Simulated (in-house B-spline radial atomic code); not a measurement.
Inner levels of rutherfordium as electrons are removed. A shift is the extra binding of the orbital against the neutral atom ([Rn] 5f14 6d2 7s2). Computed with a B-spline radial code for spherical atoms: non-relativistic Hartree-Fock, average of the configuration, point nuclei.

For ions that NIST doesn't list, the configuration is carried over from the isoelectronic series.

This level leaves out relativity, spin-orbit splitting included, which matters for heavy ions.

```
  ion           configuration  shift of 4f (eV)  shift of 4s (eV)  shift of 3d (eV)  radius of 4f (bohr)  radius of 4s (bohr)  radius of 3d (bohr)  Σ<r²> (bohr²)  change of density at nucleus (bohr⁻³)
Rf38+  [Kr] 4d10 4f14 5s2 5p4            1213.2           1203.36           1264.57              0.27306              0.30634              0.12147          5.572                                 488.72
Rf39+  [Kr] 4d10 4f14 5s2 5p3           1262.55           1251.65           1317.29              0.27258              0.30608              0.12145         5.1837                                 539.28
Rf40+  [Kr] 4d10 4f14 5s2 5p2           1312.33           1300.32           1370.52              0.27209              0.30581              0.12142         4.8027                                 590.71
Rf41+  [Kr] 4d10 4f14 5s2 5p1           1362.54            1349.4           1424.28               0.2716              0.30554               0.1214         4.4288                                 643.01
Rf42+      [Kr] 4d10 4f14 5s2           1413.17           1398.86           1478.55               0.2711              0.30526              0.12137         4.0618                                 696.18
Rf43+      [Kr] 4d10 4f14 5s1           1464.51           1447.89           1533.42              0.27061              0.30534              0.12135         3.7084                                -275.18
Rf44+          [Kr] 4d10 4f14           1516.26           1497.28           1588.78               0.2701              0.30515              0.12132         3.3613                               -1271.31
Rf45+          [Kr] 4d10 4f13           1597.26           1572.69           1682.52              0.26796              0.30395              0.12125         3.2412                                -1198.4
```

Timing: 9 timed runs behind this took 0.06 to 0.14 s of wall time each (median 0.07 s), on one thread (processor not recorded).
